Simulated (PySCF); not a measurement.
# Basis-set dependence of excited states

Species: C3H4F2Si.
Cartesian coordinates in Å at the PBE0-D3(BJ)/def2-SVP level; atoms count from 1:
```
atom  x, y, z in Å
F1     1.8330   -2.2512    0.9082
C2     1.7933   -1.3500   -0.1188
C3     0.6258   -0.4803   -0.0324
C4    -0.3431    0.2548    0.0274
Si5   -1.7955    1.3564    0.1218
F6    -1.8182    2.2851   -1.2092
H7     2.7112   -0.7366   -0.0958
H8     1.7735   -1.8974   -1.0776
H9    -3.0446    0.5536    0.1485
H10   -1.6852    2.2456    1.3063
```

TDDFT with PBE0 (PySCF), vertical singlets, core orbitals frozen in the response, spherical d and f functions. Geometry: PBE0-D3(BJ)/def2-SVP; no solvent, vibrations or thermal averaging.

```csv
basis,functions,diffuse,S1 (eV),S2 (eV),S3 (eV),S4 (eV),S5 (eV),LUMO (eV),α (au)
6-31G*,96,no,5.26,6.07,6.63,7.57,7.99,-0.88,50.4
def2-SVP,108,no,5.29,6.09,6.62,7.51,8.01,-1.05,52.4
6-31+G*,120,yes,5.17,5.99,6.60,7.30,7.42,-1.32,56.9
def2-SVPD,162,yes,5.20,6.01,6.57,7.39,7.64,-1.31,63.0
aug-cc-pVDZ,178,yes,5.16,5.97,6.56,7.11,7.34,-1.32,64.0
def2-TZVP,216,no,5.16,5.96,6.53,7.36,7.94,-1.28,59.5
def2-TZVPD,270,yes,5.14,5.93,6.51,7.30,7.35,-1.35,64.1
```

How much do these states and the polarisability depend on the basis?

States are compared by their number. Against the largest diffuse basis here (def2-TZVPD, itself not a converged limit), sets without diffuse functions differ by up to 0.15 eV in S1 and 0.66 eV in S5; the smaller diffuse sets differ by up to 0.06 and 0.29 eV. State by state, the largest deviation of a set without diffuse functions is S1 0.15, S2 0.15, S3 0.13, S4 0.27, S5 0.66 eV. The same number needn't mean the same state in each row. Against def2-TZVPD the polarisability deviates by -21% in 6-31G*, -18% in def2-SVP, -11% in 6-31+G*, -2% in def2-SVPD, 0% in aug-cc-pVDZ, -7% in def2-TZVP. A single + in a Pople set puts diffuse functions on heavy atoms only.

Wall-clock times with 10 atoms in the input: TDDFT PBE0/6-31G*, 13 s; TDDFT PBE0/def2-SVP, 15 s; TDDFT PBE0/6-31+G*, 18 s; TDDFT PBE0/aug-cc-pVDZ, 32 s; TDDFT PBE0/def2-TZVP, 40 s; TDDFT PBE0/def2-TZVPD, 59 s; TDDFT PBE0/def2-SVPD, 88 s. They ran on one thread of Arm Neoverse N1. Each time covers all that its run computed. The hosts were shared, so the times are rough.
